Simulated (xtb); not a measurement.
xtb was given this input:
```
$ xtb mol.xyz --gfn 1 --chrg 1 --alpb benzene --json

# file mol.xyz
11

O      1.95748784    -0.27218951     0.25694050
C      0.71157370    -0.09779135     0.09291878
O     -0.11883146    -1.01392262     0.41561781
C     -1.45568286    -0.56035097     0.12812415
C     -1.22471823     0.85306571    -0.44647811
O      0.21108993     0.98360706    -0.39619007
H      2.54572447     0.46266413    -0.00759398
H     -2.02566280    -0.57340310     1.06081133
H     -1.90571494    -1.26033741    -0.58070798
H     -1.53967103     0.96714092    -1.48661242
H     -1.65968183     1.65443568     0.15576821
```

Give the HOMO-LUMO gap at the level GFN1-xTB with ALPB(benzene) (xtb 6.7.1).

5.16 eV

What Mulliken charges in atom order does GFN1-xTB with ALPB(benzene) give?

O1 -0.39, C2 0.80, O3 -0.31, C4 0.17, C5 0.17, O6 -0.34, H7 0.47, H8 0.11, H9 0.11, H10 0.11, H11 0.11
